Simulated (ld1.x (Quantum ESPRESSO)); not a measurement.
## Logarithmic derivatives: rubidium, RRKJ

```
Element                 : rubidium
Generator               : ld1.x (Quantum ESPRESSO) 7.5
Type                    : norm-conserving RRKJ (Kleinman–Bylander form)
Functional              : PBE
Relativity              : fully relativistic
Frozen core             : [Kr]
Valence charge          : 1
Reference configuration : 4d0.5 5s0.5 5p0
Partial waves           : 5p (bound, empty): rc 1.95 bohr; 4d (bound): rc 4.20 bohr; 4f channel at 0.05 Ry: rc 4.10 bohr; 5s (bound): rc 2.90 bohr
Local potential         : the s channel
Core correction         : none
rho0                    : 0.02
```

Open shells are filled in proportion to 2j + 1 (rel_dist='average').

The phase is arctan(r·u′/u) with u = r·R(r), unwrapped; energies in Ry, scanned from -2 to 5 Ry. A pole is an energy at which the radial function vanishes at the test radius. The pseudo phase is shifted by a multiple of π to meet the all-electron one at the reference energy, and phase errors are pseudo minus all-electron; the curves can meet again beyond the range given. Levels narrower than the energy grid can be missing from the lists of poles.

```tsv
channel	radius (bohr)	reference energy (Ry)	poles, all-electron	poles, pseudo	unbroken range about the reference energy with phases within 0.05 rad	phase error 1 Ry above the reference energy (rad)
s	4.57	-0.19	0.42, 3.16	0.34, 1.12, 3.97	below 0.4	-2.567
p1/2	4.57	-0.08	-1.26, 0.91, 3.77	-0.63, 1.04, 4.77	-0.5 to 1.3	+0.033
p3/2	4.57	-0.08	-1.20, 0.94, 3.83	-0.67, 1.08, 4.84	-0.6 to 1.3	+0.032
d3/2	4.57	-0.03	0.28, 2.03	0.29, 2.64	below 0.6	+0.786
d5/2	4.57	-0.03	0.28, 2.04	0.30, 2.64	below 0.6	+0.749
f5/2	4.57	0.05	1.41, 3.43	1.48, 4.45	below 1.7	+0.017
f7/2	4.57	0.05	1.41, 3.43	1.48, 4.45	below 1.7	+0.017
```

Note: ghost states, extra bound levels that the all-electron valence spectrum of the same l lacks: p3/2 at -9.3 eV, p1/2 at -8.8 eV. A true bound ghost makes a file unfit for plane-wave use. The 5p radius (1.95 bohr) lies inside the outermost node of the all-electron wave (2.19 bohr), which a nodeless pseudo-wave cannot match soundly.

Phases in the f7/2 channel:

| E (Ry) | all-electron | pseudo |
| --- | --- | --- |
| -2.00 | 1.428 | 1.428 |
| -1.76 | 1.420 | 1.420 |
| -1.52 | 1.411 | 1.411 |
| -1.28 | 1.399 | 1.400 |
| -1.04 | 1.386 | 1.386 |
| -0.80 | 1.368 | 1.368 |
| -0.56 | 1.345 | 1.345 |
| -0.32 | 1.311 | 1.311 |
| -0.08 | 1.259 | 1.259 |
| 0.16 | 1.165 | 1.165 |
| 0.40 | 0.937 | 0.938 |
| 0.64 | 0.053 | 0.071 |
| 0.88 | -1.110 | -1.089 |
| 1.12 | -1.421 | -1.404 |
| 1.36 | -1.551 | -1.530 |
| 1.60 | -1.642 | -1.608 |
| 1.84 | -1.747 | -1.678 |
| 2.08 | -1.974 | -1.765 |
| 2.32 | -3.291 | -1.924 |
| 2.56 | -4.373 | -2.454 |
| 2.80 | -4.561 | -3.928 |
| 3.04 | -4.640 | -4.391 |
| 3.28 | -4.688 | -4.530 |
| 3.52 | -4.726 | -4.599 |
| 3.76 | -4.763 | -4.641 |
| 4.00 | -4.807 | -4.671 |
| 4.24 | -4.872 | -4.694 |
| 4.48 | -5.016 | -4.715 |
| 4.72 | -5.705 | -4.734 |
| 4.96 | -7.361 | -4.753 |

The run behind this needed 3.4 s on one thread (processor not recorded).
